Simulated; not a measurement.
Relaxation of C2H8GaN (intended: SMILES C[N](C)[GaH2]; torsions set: H5-C1-N2-Ga4 = 60 deg, Ga4-N2-C3-H8 = -60 deg, C1-N2-Ga4-H11 = -120 deg). Method: PBE0/def2-TZVP, restricted.

Input:
```yaml
crystal:
  periodic: [false, false, false]
  atoms:
    - { symbol: C, position_ang: [0.2229, 1.3322, -0.148] }
    - { symbol: N, position_ang: [0.5992, 0.0188, 0.3637] }
    - { symbol: C, position_ang: [-0.5049, -0.4225, 1.2195] }
    - { symbol: Ga, position_ang: [0.7879, -1.2186, -1.1479] }
    - { symbol: H, position_ang: [-0.7246, 1.2951, -0.6926] }
    - { symbol: H, position_ang: [0.1113, 2.036, 0.7112] }
    - { symbol: H, position_ang: [1.0127, 1.6955, -0.8538] }
    - { symbol: H, position_ang: [-1.449, -0.4494, 0.6803] }
    - { symbol: H, position_ang: [-0.5342, 0.2417, 2.1113] }
    - { symbol: H, position_ang: [-0.2253, -1.4635, 1.5332] }
    - { symbol: H, position_ang: [-0.1677, -2.5088, -1.1565] }
    - { symbol: H, position_ang: [0.8718, -0.5565, -2.6205] }
basis:
  gaussian: { orbitals: def2-TZVP }
hamiltonian:
  xc: pbe0
magnetization:
  spin_polarized: false
relax:
  f_tol: 0.004
  max_steps: 150
  escape_saddle: false
```

Output:

```
[...]
the calculation of the forces begins
reference -56061.66967376 eV, -2060.2283605462 hartree; 29, 29 occupied and 160, 160 virtual orbitals, 1280 factors
relax step   2: F+E_penalty+E_count = -56061.66963941 eV  Δ(F+E_penalty+E_count) = -5.357e-1 eV  max|allowed force component| = 9.377e-1 eV/Å  Δτ_max = 0.1972 Å  (31 SCF iters, accepted)
these checks for a lower state are left out or cut short: starts, cluster_reference, orbital_swaps, neighbouring_geometries, increment
integrals: 0.12 GiB planned
1280 factors; their error is unknown
mean field: 1.03 GiB planned
mean field evaluation 32: about -56061.9773 eV, gradient 5.1e-3 eV
mean field -56061.97731202 eV, -2060.2396660437 hartree, gradient 8.0e-6 eV, S^2 0.000000; 0 other end points of the search recorded, 0 dependent functions left out
the calculation of the forces begins
reference -56061.97734688 eV, -2060.2396673249 hartree; 29, 29 occupied and 160, 160 virtual orbitals, 1280 factors
relax step   3: F+E_penalty+E_count = -56061.97731202 eV  Δ(F+E_penalty+E_count) = -3.077e-1 eV  max|allowed force component| = 6.780e-1 eV/Å  Δτ_max = 0.2000 Å  (37 SCF iters, accepted)
these checks for a lower state are left out or cut short: starts, cluster_reference, orbital_swaps, neighbouring_geometries, increment
integrals: 0.12 GiB planned
1280 factors; their error is unknown
mean field: 1.03 GiB planned
mean field -56062.13600981 eV, -2060.2454980800 hartree, gradient 7.6e-6 eV, S^2 0.000000; 0 other end points of the search recorded, 0 dependent functions left out
the calculation of the forces begins
reference -56062.13604513 eV, -2060.2454993779 hartree; 29, 29 occupied and 160, 160 virtual orbitals, 1280 factors
relax step   4: F+E_penalty+E_count = -56062.13600981 eV  Δ(F+E_penalty+E_count) = -1.587e-1 eV  max|allowed force component| = 4.375e-1 eV/Å  Δτ_max = 0.1980 Å  (36 SCF iters, accepted)
these checks for a lower state are left out or cut short: starts, cluster_reference, orbital_swaps, neighbouring_geometries, increment
integrals: 0.12 GiB planned
1280 factors; their error is unknown
mean field: 1.03 GiB planned
mean field -56062.22709268 eV, -2060.2488453136 hartree, gradient 6.5e-6 eV, S^2 0.000000; 0 other end points of the search recorded, 0 dependent functions left out
the calculation of the forces begins
reference -56062.22712808 eV, -2060.2488466146 hartree; 29, 29 occupied and 160, 160 virtual orbitals, 1280 factors
relax step   5: F+E_penalty+E_count = -56062.22709268 eV  Δ(F+E_penalty+E_count) = -9.108e-2 eV  max|allowed force component| = 2.189e-1 eV/Å  Δτ_max = 0.1995 Å  (37 SCF iters, accepted)
these checks for a lower state are left out or cut short: starts, cluster_reference, orbital_swaps, neighbouring_geometries, increment
integrals: 0.12 GiB planned
1280 factors; their error is unknown
mean field: 1.03 GiB planned
mean field -56062.25945160 eV, -2060.2500344821 hartree, gradient 2.3e-5 eV, S^2 0.000000; 0 other end points of the search recorded, 0 dependent functions left out
the calculation of the forces begins
reference -56062.25948713 eV, -2060.2500357876 hartree; 29, 29 occupied and 160, 160 virtual orbitals, 1280 factors
relax step   6: F+E_penalty+E_count = -56062.25945160 eV  Δ(F+E_penalty+E_count) = -3.236e-2 eV  max|allowed force component| = 2.563e-1 eV/Å  Δτ_max = 0.1996 Å  (29 SCF iters, accepted)
these checks for a lower state are left out or cut short: starts, cluster_reference, orbital_swaps, neighbouring_geometries, increment
integrals: 0.12 GiB planned
1280 factors; their error is unknown
mean field: 1.03 GiB planned
mean field evaluation 64: about -56062.2603 eV, gradient 1.0e-5 eV
mean field -56062.26031557 eV, -2060.2500662324 hartree, gradient 1.0e-5 eV, S^2 0.000000; 0 other end points of the search recorded, 0 dependent functions left out
the calculation of the forces begins
reference -56062.26035113 eV, -2060.2500675390 hartree; 29, 29 occupied and 160, 160 virtual orbitals, 1280 factors
relax step   7: F+E_penalty+E_count = -56062.26031557 eV  Δ(F+E_penalty+E_count) = -8.640e-4 eV  max|allowed force component| = 3.135e-1 eV/Å  Δτ_max = 0.1655 Å  (31 SCF iters, accepted)
these checks for a lower state are left out or cut short: starts, cluster_reference, orbital_swaps, neighbouring_geometries, increment
integrals: 0.12 GiB planned
1280 factors; their error is unknown
mean field: 1.03 GiB planned
mean field -56062.26241422 eV, -2060.2501433564 hartree, gradient 6.3e-6 eV, S^2 0.000000; 0 other end points of the search recorded, 0 dependent functions left out
the calculation of the forces begins
reference -56062.26244990 eV, -2060.2501446673 hartree; 29, 29 occupied and 160, 160 virtual orbitals, 1280 factors
relax step   8: F+E_penalty+E_count = -56062.26241422 eV  Δ(F+E_penalty+E_count) = -2.099e-3 eV  max|allowed force component| = 1.141e-1 eV/Å  Δτ_max = 0.0646 Å  (32 SCF iters, accepted)
these checks for a lower state are left out or cut short: starts, cluster_reference, orbital_swaps, neighbouring_geometries, increment
integrals: 0.12 GiB planned
1280 factors; their error is unknown
mean field: 1.03 GiB planned
mean field -56062.26671334 eV, -2060.2503013462 hartree, gradient 6.4e-6 eV, S^2 0.000000; 0 other end points of the search recorded, 0 dependent functions left out
the calculation of the forces begins
reference -56062.26674886 eV, -2060.2503026513 hartree; 29, 29 occupied and 160, 160 virtual orbitals, 1280 factors
relax step   9: F+E_penalty+E_count = -56062.26671334 eV  Δ(F+E_penalty+E_count) = -4.299e-3 eV  max|allowed force component| = 5.439e-2 eV/Å  Δτ_max = 0.0586 Å  (32 SCF iters, accepted)
these checks for a lower state are left out or cut short: starts, cluster_reference, orbital_swaps, neighbouring_geometries, increment
integrals: 0.12 GiB planned
1280 factors; their error is unknown
mean field: 1.03 GiB planned
mean field -56062.26701727 eV, -2060.2503125151 hartree, gradient 6.3e-6 eV, S^2 0.000000; 0 other end points of the search recorded, 0 dependent functions left out
the calculation of the forces begins
reference -56062.26705279 eV, -2060.2503138206 hartree; 29, 29 occupied and 160, 160 virtual orbitals, 1280 factors
relax step  10: F+E_penalty+E_count = -56062.26701727 eV  Δ(F+E_penalty+E_count) = -3.039e-4 eV  max|allowed force component| = 1.074e-2 eV/Å  Δτ_max = 0.0075 Å  (33 SCF iters, accepted)
these checks for a lower state are left out or cut short: starts, cluster_reference, orbital_swaps, neighbouring_geometries, increment
integrals: 0.12 GiB planned
1280 factors; their error is unknown
mean field: 1.03 GiB planned
mean field -56062.26702960 eV, -2060.2503129685 hartree, gradient 6.3e-6 eV, S^2 0.000000; 0 other end points of the search recorded, 0 dependent functions left out
the calculation of the forces begins
reference -56062.26706513 eV, -2060.2503142742 hartree; 29, 29 occupied and 160, 160 virtual orbitals, 1280 factors
relax step  11: F+E_penalty+E_count = -56062.26702960 eV  Δ(F+E_penalty+E_count) = -1.234e-5 eV  max|allowed force component| = 2.620e-3 eV/Å  Δτ_max = 0.0018 Å  (34 SCF iters, accepted)
integrals: 0.12 GiB planned
1280 factors; their error is unknown
mean field: 1.03 GiB planned
mean field evaluation 96: about -56062.2670 eV, gradient 1.5e-4 eV
mean field -56062.26702960 eV, -2060.2503129685 hartree, gradient 6.3e-6 eV, S^2 0.000000; 1 other end points of the search recorded, 0 dependent functions left out
the calculation of the forces begins
reference -56062.26706513 eV, -2060.2503142742 hartree; 29, 29 occupied and 160, 160 virtual orbitals, 1280 factors
Total energy: -56062.26706513 eV, -2060.2503142742 hartree
Atom 0 at     0.104441     1.382073    -0.207928 Å, force    -0.000122    -0.000984     0.000640 eV/Å
Atom 1 at     0.026960    -0.047287    -0.047904 Å, force     0.000854    -0.000927    -0.001361 eV/Å
Atom 2 at    -0.642580    -0.438496     1.165905 Å, force     0.000243     0.000578    -0.001104 eV/Å
Atom 3 at     0.703818    -1.234073    -1.252849 Å, force    -0.001410     0.002503     0.002620 eV/Å
Atom 4 at    -0.895121     1.840464    -0.235501 Å, force    -0.000021     0.000155     0.000036 eV/Å
Atom 5 at     0.651164     1.852636     0.622546 Å, force     0.000141     0.000089    -0.000439 eV/Å
Atom 6 at     0.617536     1.640871    -1.136268 Å, force    -0.000103    -0.000414     0.000044 eV/Å
Atom 7 at    -1.674440    -0.058740     1.198664 Å, force     0.000107    -0.000464     0.000185 eV/Å
Atom 8 at    -0.127572    -0.047243     2.055681 Å, force    -0.000093    -0.000156     0.000055 eV/Å
Atom 9 at    -0.682784    -1.526083     1.253081 Å, force     0.000152     0.000193    -0.000268 eV/Å
Atom 10 at     0.523110    -2.745904    -0.905129 Å, force    -0.000093    -0.000563     0.000000 eV/Å
Atom 11 at     1.395568    -0.618218    -2.510397 Å, force     0.000346    -0.000009    -0.000408 eV/Å
Dipole moment:    -0.059400     0.104123     0.105733 e Å
```

Vibrations at the relaxed geometry, end of the output:

```
Atom 4 at    -0.895121     1.840464    -0.235501 Å, force    -0.000035     0.000159     0.000006 eV/Å
Atom 5 at     0.651164     1.852636     0.622546 Å, force     0.000115     0.000097    -0.000455 eV/Å
Atom 6 at     0.617536     1.640871    -1.136268 Å, force    -0.000101    -0.000412     0.000048 eV/Å
Atom 7 at    -1.674440    -0.058740     1.198664 Å, force     0.000084    -0.000478     0.000175 eV/Å
Atom 8 at    -0.127572    -0.047243     2.055681 Å, force    -0.000119    -0.000155     0.000044 eV/Å
Atom 9 at    -0.682784    -1.526083     1.253081 Å, force     0.000148     0.000198    -0.000259 eV/Å
Atom 10 at     0.523110    -2.745904    -0.905129 Å, force    -0.000073    -0.000561     0.000024 eV/Å
Atom 11 at     1.395568    -0.618218    -2.510397 Å, force     0.000359     0.000008    -0.000390 eV/Å
Dipole moment:    -0.059400     0.104122     0.105733 e Å
Vibrations: 183.58 229.49 237.63 290.46 297.86 324.36 508.89 574.95 586.27 723.16 1024.15 1087.18 1116.52 1162.86 1237.86 1304.99 1438.31 1462.93 1468.79 1477.18 1496.52 1516.16 1992.65 1997.38 2974.72 2980.55 3010.54 3019.14 3113.64 3115.10 cm⁻¹, zero-point energy 2.600805 eV
```

Outcome: the intended bonds are there; minimum. Bonds are judged by distance (1.2 times the sum of covalent radii, 1.32 for bridging hydrogen, 1.5 where pieces are held stiffly; atoms across a flat four-ring of two O, N, S or halogen bridges, and doubly bridged s-block atoms, are not joined).
